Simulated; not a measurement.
Relaxation path of C4H6 (intended: SMILES CC1C=C1) (H10 moved onto C1). Level of theory: PBE-D3(BJ)/def2-TZVP, restricted.

SMILES: C1C(C)C=1
```xyz
10

C     -1.0371    -0.0209     0.1343
C      0.2870    -0.0923    -0.6224
C      1.4220     0.0584     0.1849
C      0.9758     1.1254    -0.6964
H     -1.2873    -1.0286     0.5273
H     -1.0075     0.6954     0.9865
H     -1.8402     0.2934    -0.5647
H      0.4050    -0.7652    -1.4968
H      2.1172    -0.3301     0.9207
H     -0.0348     0.0648     0.6266
```
Charge 0, spin multiplicity 1.

Energy above the end point at the optimiser's evaluations (trial steps that it rejected included):

```tsv
evaluation	kcal/mol
1	172.32
3	121.70
6	83.57
8	65.67
11	61.12
13	57.76
16	29.66
18	8.62
21	0.99
23	0.58
26	0.00
28	0.00
```

Distances along the way (Å):

| evaluation | C2–C3 | C4–H10 | C2–H10 |
|---|---|---|---|
| 1 | 1.40 | 1.97 | 1.30 |
| 6 | 1.66 | 2.27 | 1.22 |
| 11 | 1.82 | 2.51 | 1.11 |
| 17 | 2.54 | 1.99 | 1.09 |
| 22 | 2.67 | 2.09 | 1.10 |
| 28 | 2.67 | 2.09 | 1.10 |

Outcome: it rearranges, SMILES C#CCC; minimum (Cs). The intended structure (SMILES CC1C=C1) lies 16.4 kcal/mol higher at this level.
